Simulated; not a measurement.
Reactions of `[SiH3]C[SiH2]Cl`.

Calculated with an electronic-structure code (gas phase, PBE0-D4/def2-TZVP geometries, no zero-point term in ΔE). CCSD(T)/CBS is the MP2 limit (def2-TZVPP, def2-QZVPP) plus CCSD(T) − MP2 in def2-TZVPP, frozen cores. This one scheme is used for every species. Functionals use def2-TZVPP. def2 core potentials past Kr. For Br, Ga, Ge, Sn outer-core shells are correlated without core-valence functions, which leaves a few kJ/mol of doubt a bond. Scalar relativity is left out up to krypton. One conformer a species, not always the lowest. Close contacts that the SMILES don't draw, and that count in the energies: Cl···Al 2.53 Å in `[AlH2][SiH2][SiH2]Cl`.

| reaction | HF/CBS(def2) (eV) | CCSD/CBS(def2) (eV) | PBE-D4 (eV) | ωB97X-V (eV) | CCSD(T)/CBS(def2) (eV) |
| --- | --- | --- | --- | --- | --- |
| `[SiH3]C[SiH2]Cl` + `[CH3][Al]([F])[SH]` → `[CH3][Al]([F])[S][SiH3]` + `C[SiH2]Cl` | -0.62 | -0.60 | -0.61 | -0.60 | -0.61 |
| `[SiH3]C[SiH2]Cl` + `[AlH2][SiH3]` → `[AlH2][SiH2][SiH2]Cl` + `C[SiH3]` | 0.07 | -0.18 | -0.42 | -0.23 | -0.23 |
| `[SiH3]C[SiH2]Cl` + `[OH][AlH][SiH3]` → `[SiH3]C[O][AlH][SiH3]` + `[SiH3]Cl` | 1.21 | 1.35 | 1.25 | 1.26 | 1.35 |
| `[SiH3]C[SiH2]Cl` + H₂ → `[SiH3]Cl` + `C[SiH3]` | -0.38 | -0.13 | -0.06 | -0.12 | -0.07 |
| `[SiH3]C[SiH2]Cl` + `[OH][Sn][O][SiH3]` → `[SiH3][O][Sn][O][SiH3]` + `C[SiH2]Cl` | -1.31 | -1.09 | -0.90 | -1.05 | -1.06 |
| `[SiH3]C[SiH2]Cl` + `[NH2][AlH][OH]` → `[OH][AlH][NH][SiH3]` + `C[SiH2]Cl` | -0.65 | -0.53 | -0.45 | -0.52 | -0.52 |
| `[SiH3]C[SiH2]Cl` + HBr → `Cl[SiH2]CBr` + SiH₄ | 0.67 | 0.72 | 0.70 | 0.70 | 0.72 |
| `[SiH3]C[SiH2]Cl` + `[SH][GaH2]` → `[SiH3]C[S][GaH2]` + `[SiH3]Cl` | 0.81 | 0.77 | 0.72 | 0.76 | 0.74 |
| `[SiH3]C[SiH2]Cl` + H–F → `F[SiH2]C[SiH3]` + HCl | -0.53 | -0.38 | -0.30 | -0.40 | -0.35 |
| `[SiH3]C[SiH2]Cl` + GeH₄ → `Cl[SiH2][CH2][GeH3]` + SiH₄ | 0.13 | 0.09 | 0.15 | 0.13 | 0.09 |

Largest T1 diagnostic: 0.016, for `[OH][Sn][O][SiH3]`.

Wall times of runs on species here (2 to 14 atoms): PBE-D4/def2-TZVPP single point (25 runs), 0.1 to 4.7 s each on 2 to 4 threads, plus one NVIDIA H100 GPU for one of the runs; PBE0-D4/def2-TZVP vibrational analysis (22 runs), 0.15 s to 3.6 min each on 2 to 4 threads, plus one NVIDIA H100 GPU for one of the runs. They ran on various AMD EPYC, Arm Neoverse and Intel Xeon processors (where recorded). Some hosts and some GPUs were shared with other jobs. The program was a development build.
